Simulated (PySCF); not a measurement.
How PBE and PBE0 compare on the HOMO–LUMO gap of the Kohn–Sham levels of molecules with a metal or metalloid centre.

Values in eV, from PySCF. Where two bases are given, the first is that of PBE. PBE0 is a level with its own limits.

```csv
system,basis,PBE,PBE0,PBE − PBE0
Al(Me)2(OH)(SH2) singlet,def2-TZVP,4.64,6.95,-2.31
B(Me)(Et)(OH) singlet,def2-TZVP,6.26,8.64,-2.38
In(H)(Br)(Et) singlet,def2-TZVP,3.86,5.73,-1.87
C[SiH2]SB(C)C singlet,def2-SVP,5.15,7.25,-2.10
Bi(TeH)3 singlet,def2-TZVP,2.39,3.96,-1.57
Ge(Me)2(OH)(OMe) singlet,def2-TZVP,5.59,7.95,-2.35
Mg(H)(NMe2) singlet,def2-TZVP,2.97,4.89,-1.92
F[SiH](F)[CH2][Ge]([Cl])([Cl])[Cl] singlet,def2-TZVP,5.42,7.85,-2.43
Ge(H)2(Cl)2 singlet,def2-TZVP,5.86,8.23,-2.36
CB(C)CC[SiH2]F singlet,def2-SVP,5.11,7.46,-2.35
Si(H)2(OMe)(tBu) singlet,def2-SVP,6.18,8.44,-2.26
[CH3][Ge]([CH3])([CH3])[NH]B(O)O singlet,def2-SVP,5.64,7.96,-2.31
In(Br)3 singlet,def2-TZVP,3.50,5.59,-2.09
Cd(Br)(I) singlet,def2-TZVP,3.61,5.54,-1.93
Ge(H)(Br)2(OH) singlet,def2-TZVP,4.90,7.14,-2.24
CB(C)[SiH2][Ge]([Cl])([Cl])[Cl] singlet,def2-TZVP,3.57,5.52,-1.96
C[SiH2]CC[SiH](Cl)Cl singlet,def2-SVP,6.77,8.95,-2.18
Si(Vi)(OH)2(NH2) singlet,def2-TZVP,4.62,7.14,-2.51
Mg(Cl)(GeH3) singlet,def2-TZVP,4.48,6.18,-1.70
Ga(Cl)(iPr)2 singlet,def2-SVP,3.78,5.68,-1.90
Ga(H)2(NHtBu) singlet,def2-SVP,4.17,6.16,-1.99
In(H)2(F)(OH2) singlet,def2-TZVP,5.55,7.60,-2.06
In(H)(OH)2(OMe2) singlet,def2-TZVP,5.11,7.59,-2.48
[CH3][Ge]([CH3])([CH3])[CH2][Si](F)(F)F singlet,def2-SVP,7.34,9.48,-2.14
```

The mean difference from PBE0 is -2.14 eV (median -2.16) and the mean absolute one 2.14 eV (median 2.16); PBE lies above in 0 and below in 24 of 24 cases. It is closest for Bi(TeH)3 singlet (-1.57), Mg(Cl)(GeH3) singlet (-1.70), In(H)(Br)(Et) singlet (-1.87) and furthest off for Si(Vi)(OH)2(NH2) singlet (-2.51), In(H)(OH)2(OMe2) singlet (-2.48), F[SiH](F)[CH2][Ge]([Cl])([Cl])[Cl] singlet (-2.43).
